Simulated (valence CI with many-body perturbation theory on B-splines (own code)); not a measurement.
Pa18+: input, log and results

Computed by relativistic CI+MBPT: five valence electrons over a frozen Dirac-Fock core [Xe] 4f14, a basis of 7 s, 7 p, 8 d, 6 f, 4 g, 1 h functions for each j, with the one-electron correlation potential Σ1 (screened to all orders), the two-electron term Σ2, the three-electron term Σ3, Breit, model QED; selected single and double excitations, second order for the rest (own B-spline code, finite nucleus).

Command, and the settings that its task file holds:

```sh
python run_cv.py task.json out
```

```
atom Pa  Z=91  mass_number=231  rms_radius_fm=5.6995
core [Xe] 4f14
valence 5d5
avg = 1
basis = M
breit = 1
cap = 40000
capref = 1200
cscale = 1
de = 0.0
dress = 0
eps = 2e-08
h = 0.27
hh = 1
l2 = 3
lcore = 6
maxit = 60
n2 = 5
natural = 1
nlev = 45
nno = [4, 4, 5, 4, 3, 1]
nroot = 26
nsp = [3, 3, 3, 2, 1, 0]
pt2 = 1
qed = 1
rpa = 1
s1 = 1
s2 = 1
s3 = 1
screen = 1
tol = 2e-05
```

Q: Roughly how long does this run take on one core of Arm Neoverse V2, and how much memory?

A: 7.1 min on 1 thread of Arm Neoverse V2, on a shared host, peak memory 1.4 GiB.

Log. The first blocks belong to the next ion, which gives the ionisation energy. Fields: 2J, parity (1 odd), roots, reference size, generating configurations, candidates as configurations/state functions, variational space P, stored matrix elements, Davidson steps; e2 is the range of second-order energies in hartree. The first line gives the box (bohr), its intervals, the orbitals and the steps of their self-consistent field. Window is the range of levels sought, series limit the energy at which the first omitted orbital would enter, core excitation an estimate of the first excitation out of the core, left out the lowest levels not solved, and shifts from estimates the range by which levels moved from their first estimate, all in cm⁻¹.

```
rmax 9.9 intervals 61 orbitals 59 references ['5d5', '5d4 6s', '5d4 5f', '5d4 6p'] scf 6 t 1.6
2J=0 par=0 roots 2 ref 7 generators 4 cand 2416/4473 P 1284/2377 nnz 0 it 5
2J=0 par=0 roots 2 ref 7 generators 12 cand 11168/28909 P 2040/4162 nnz 2.5e+06 it 5
   second order: generators 26 cand 24472/64624 e2 -0.00004 -0.00002
reference levels 626, estimated 46, window 588350 1/cm; series limit 2229957, core excitation 735437
2J=5 par=0 roots 11 ref 24 generators 17 cand 15317/462653 P 650/7999 nnz 1.2e+07 it 5
2J=5 par=0 roots 11 ref 24 generators 32 cand 31836/1001290 P 2160/28369 nnz 1.2e+08 it 8
   second order: generators 77 cand 67922/2681383 e2 -0.00333 -0.00058
2J=7 par=0 roots 8 ref 20 generators 14 cand 20584/683816 P 537/7991 nnz 1.3e+07 it 7
2J=7 par=0 roots 8 ref 20 generators 26 cand 33312/1084969 P 1831/26807 nnz 1.2e+08 it 8
   second order: generators 65 cand 67156/2794738 e2 -0.00325 -0.00093
2J=3 par=0 roots 8 ref 19 generators 15 cand 17575/390257 P 749/8000 nnz 1.2e+07 it 6
2J=3 par=0 roots 8 ref 19 generators 25 cand 35177/855476 P 2461/28113 nnz 1.2e+08 it 8
   second order: generators 61 cand 65924/1834686 e2 -0.00149 -0.00040
2J=11 par=0 roots 3 ref 7 generators 8 cand 12651/423926 P 653/7998 nnz 1.4e+07 it 5
2J=11 par=0 roots 3 ref 7 generators 14 cand 14564/516085 P 1949/25588 nnz 1.3e+08 it 6
   second order: generators 36 cand 45888/2240430 e2 -0.00042 -0.00036
2J=9 par=0 roots 6 ref 14 generators 14 cand 20386/611522 P 619/7971 nnz 1.3e+07 it 5
2J=9 par=0 roots 6 ref 14 generators 26 cand 32281/1022545 P 2043/27459 nnz 1.2e+08 it 7
   second order: generators 62 cand 66708/2778726 e2 -0.00249 -0.00074
2J=1 par=0 roots 5 ref 13 generators 15 cand 19281/228157 P 1426/7994 nnz 1e+07 it 5
2J=1 par=0 roots 5 ref 13 generators 25 cand 26996/331168 P 4153/29390 nnz 8.1e+07 it 8
   second order: generators 54 cand 55806/878073 e2 -0.00021 -0.00011
2J=13 par=0 roots 1 ref 3 generators 2 cand 7165/242316 P 690/7983 nnz 1.8e+07 it 4
2J=13 par=0 roots 1 ref 3 generators 6 cand 13180/423103 P 1615/19850 nnz 8.6e+07 it 5
   second order: generators 16 cand 29652/1069102 e2 -0.00022 -0.00022
left out: unestimated 868077, estimated 820602, shifts from estimates -78 to 72
operators 6.2
```

The Davidson iterations converged.

No measured spectrum was set against this ion. As an estimate, terms of the open shell hold to 2 to 4 % of their energy, and close levels can change places. Among the levels kept, up to 280 cm⁻¹ of a level comes from second order outside the variational space, and about a tenth of that is noise between levels of different J, which matters for small intervals. The list stops below the first excitations out of the core. Only levels of the ground parity were solved; by the run's estimate the other parity begins above the list, which can be wrong where configurations are misplaced.

* Valence energy: -89.72872 hartree
* Ionisation energy: 423.73 eV (NIST: 423 ± 3 eV (theoretical))
* Reference configurations for the orbitals: 5d5, 5d4 6s, 5d4 5f, 5d4 6p
* Radial orbitals: 59
* Box radius: 9.918 bohr
* Largest variational space: 29390
* Lowest levels: (5d3/2^4 5d5/2) J=5/2 0.0, (5d3/2^3 5d5/2^2) J=5/2 [a] 51311, (5d3/2^3 5d5/2^2) J=7/2 [a] 71765, (5d3/2^3 5d5/2^2) J=3/2 [a] 73866, (5d3/2^3 5d5/2^2) J=11/2 76487, (5d3/2^3 5d5/2^2) J=9/2 82451, (5d3/2^3 5d5/2^2) J=5/2 [b] 86337, (5d3/2^3 5d5/2^2) J=1/2 90042, (5d3/2^3 5d5/2^2) J=7/2 [b] 95203, (5d3/2^3 5d5/2^2) J=3/2 [b] 117850, (5d3/2^2 5d5/2^3) J=5/2 [a] 123290, (5d3/2^2 5d5/2^3) J=7/2 [a] 135360, (5d3/2^2 5d5/2^3) J=11/2 138710, (5d3/2^2 5d5/2^3) J=9/2 [a] 141200 cm⁻¹

Levels are named by their leading jj configuration (3d3/2^4 stands for four electrons in 3d with j = 3/2), which in mixed levels can hold well under half, so a name can repeat and another be missing. Letters in brackets count levels of one name in rising energy.
